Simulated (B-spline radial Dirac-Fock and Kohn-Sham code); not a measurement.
# Scattering functions of Cm³⁷⁺

System: the Cm³⁷⁺ ion, configuration [Kr] 4d10 4f13.

The computed values come from a B-spline atomic structure program: configuration-average Dirac-Fock orbitals. f₀ is the Fourier transform of the spherical electron density, S the Waller-Hartree incoherent function, and s = sin θ/λ.

```tsv
s (Å⁻¹)	f₀	S
0	59.000	0.000
0.08	58.816	0.129
0.09	58.767	0.163
0.11	58.652	0.243
0.13	58.515	0.339
0.16	58.268	0.511
0.19	57.971	0.717
0.22	57.626	0.956
0.27	56.949	1.422
0.32	56.148	1.969
0.38	55.037	2.722
0.46	53.326	3.866
0.54	51.390	5.138
0.65	48.447	7.033
0.78	44.698	9.389
0.93	40.246	12.126
1.11	35.070	15.285
1.33	29.426	18.838
1.59	24.097	22.589
1.9	19.654	26.560
2.28	16.336	30.873
2.72	14.046	35.166
3.25	12.003	39.299
```

f₀ starts at the number of electrons, 59, and has fallen to half at s ≈ 1.33 Å⁻¹. The sum of ⟨r²⟩ over the electrons is 3.917 bohr².
